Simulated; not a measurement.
Reactions of C₂H₉NOSi (`CO[SiH2]CN`).

Program: an electronic-structure code. Geometries: PBE0-D4/def2-TZVP. ΔE: electronic, gas phase. CBS: MP2 limit from def2 TZ/QZ plus the TZ coupled-cluster correction, frozen cores. This one scheme is used for every species, atoms too. Open shells (•) are unrestricted, without spin–orbit coupling. Spin–orbit coupling would lower the free atoms: a little for C, O, Si. Bonds to Se are less sure, by a few kJ/mol each and by 10 to 20 or more in all where they break to atoms, as the def2 sets lack core-valence functions. Scalar relativity is left out up to krypton. Each species was taken in one conformer, which may not be the lowest.

Q: Order these by ΔE at CCSD(T)/CBS, lowest first. (Best estimate.)
A. `CO[SiH2]CN` → `[CH2]N`• + `CO[SiH2]`•
B. `CO[SiH2]CN` + H₂Se → `CO[SiH2][SeH]` + CH₃NH₂
C. `CO[SiH2]CN` → 2 C• + 9 H• + N• + O• + Si•
D. `CO[SiH2]CN` + H₂ → `NC[SiH3]` + CH₃OH
E. `CO[SiH2]CN` + `C#CS` → `C#CSCN` + `CO[SiH3]`
F. `CO[SiH2]CN` → `C[SiH2]NCO`
G. `CO[SiH2]CN` + `CNC[SeH]` → `CO[SiH2][SeH]` + `CNCCN`
H. `CO[SiH2]CN` + H₂O → `NC[SiH2]O` + CH₃OH

A: G (-0.98 eV), B (-0.76 eV), F (-0.11 eV), H (+0.01 eV), E (+0.10 eV), D (+0.79 eV), A (+3.60 eV), C (+52.55 eV).

Largest T1 diagnostic: 0.016, for `[CH2]N`•.

Wall-clock times of runs on species here (2 to 15 atoms): PBE0-D4/def2-TZVP relaxation (17 runs), 0.15 to 52 s each; PBE0-D4/def2-TZVP vibrational analysis (14 runs), 0.15 s to 2.6 min each. They ran on 2 to 4 threads of various AMD EPYC, Arm Neoverse and Intel Xeon processors (where recorded). Some hosts were shared, so the times are rough. The program was a development build.
